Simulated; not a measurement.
SiC₃⁻. Total charge -1; doublet. Geometry PBE-D4/def2-TZVP, that of the neutral singlet; atoms count from 1.

```xyz
4

Si   -1.5669    0.1540    0.1607
C     0.1132    0.5202   -0.5313
C     0.1153   -0.5425    0.5080
C     1.3384   -0.1317   -0.1374
```

The structure comes from a short search, and lower isomers may exist.

Estimate the Mulliken populations from the PBE0/def2-TZVPD orbitals of the program.


```
atom  charge (e)  spin (α − β)
 Si1       -0.42          0.85
  C2        0.12         -0.09
  C3        0.12         -0.09
  C4       -0.82          0.33
```
Mulliken values and Mayer orders depend strongly on the basis. With diffuse functions, as here, like atoms can get unlike values, and bond orders can come out too low or too high.

Where does the spin sit?

Summed by element: Si 0.85, C 0.15, of 1 unpaired in all. Largest on single atoms: Si1 0.85, C4 0.33, C2 -0.09.

And the Mayer bond orders between bonded heavy atoms (over 0.3)?

Si1–C2 0.62 (1.85 Å); Si1–C3 0.62 (1.85 Å); C2–C3 1.23 (1.49 Å); C2–C4 0.75 (1.44 Å); C3–C4 0.75 (1.44 Å). Values over 0.3 also appear between atoms too far apart for a bond (Si1–C4 0.39 at 2.93 Å); they arise where an orbital or an unpaired electron spreads over both atoms.
